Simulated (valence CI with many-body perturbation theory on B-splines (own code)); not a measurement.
The numbers below are computed, except where a source is named.
# Es68+: what the settings do

Level of theory: configuration interaction combined with many-body perturbation theory (CI+MBPT): three valence electrons over a frozen Dirac-Fock core [Ar] 3d10, radial functions for each j: 6 s, 6 p, 5 d, 3 f, 1 g, with the one-electron correlation potential Σ1, the two-electron term Σ2, the three-electron term Σ3, Breit, model QED; selected CI, second order for the rest, scaled by the run's own slope (own B-spline code, finite nucleus).

The last digits are not significant, and no measured levels were compared; by estimate large intervals hold to a few tenths of a per cent, small ones and those within an open d or f shell to about a per cent.

The reference run has the lowest level (4s^2 4p1/2) J=1/2 and an ionisation energy of 5354.00 eV. Its largest variational space holds 2871 state functions.

Levels are named by their leading jj configuration (3d3/2^4 stands for four electrons in 3d with j = 3/2), which in mixed levels can hold well under half, so a name can repeat and another be missing. Letters in brackets count levels of one name in rising energy.

Changed runs:
A. lowest core n in screening and Σ2 1 → 4
B. size limit of the variational space 10000 → 1500; box radius (bohr) 1.661 → 1.18; second order for the rest on → off
C. highest l in the core sums 6 → 3
D. correlating orbitals by l 3 3 3 2 1 → 0 0 0 0 0 (bad on purpose)

Excitation energies of the reference run in cm⁻¹, and shifts in cm⁻¹:

```tsv
Level	Reference	B	C	D
(4s 4p1/2^2) J=1/2	1369700	+0.6	+53	-136
(4s^2 4p3/2) J=3/2	3818230	+11	+1217	-305
(4s 4p1/2 4p3/2) J=3/2 [a]	5010160	+15	+1080	-1141
(4s 4p1/2 4p3/2) J=5/2	5119150	+21	+1253	-635
(4s 4p1/2 4p3/2) J=3/2 [b]	5258710	+16	+1179	-226
(4s 4p1/2 4p3/2) J=1/2	5280540	+1.7	+1022	-200
(4s^2 4d3/2) J=3/2	5881890	+11	+618	+573
(4s^2 4d5/2) J=5/2	6615930	+11	+1285	+347
(4p1/2^2 4p3/2) J=3/2	6619470	+11	+1092	-730
(4s 4p1/2 4d3/2) J=3/2 [a]	6968760	+20	+731	-971
(4s 4p1/2 4d3/2) J=5/2	7073180	+51	+904	-411
(4s 4p1/2 4d3/2) J=1/2	7232080	+3.5	+599	+318
Ionisation energy (eV)	5354.00	+0.00064	+0.70	-0.25
```

Run A: It gave no result: the setting left no core shell for the response of the core. The program said: "need at least one array to concatenate".

Time and hardware: 5 timed runs behind this (1 unconverged or failed) lasted 7.6 to 20 s of wall time each (median 15 s), on one thread of Arm Neoverse V2. The hosts were shared with other jobs.
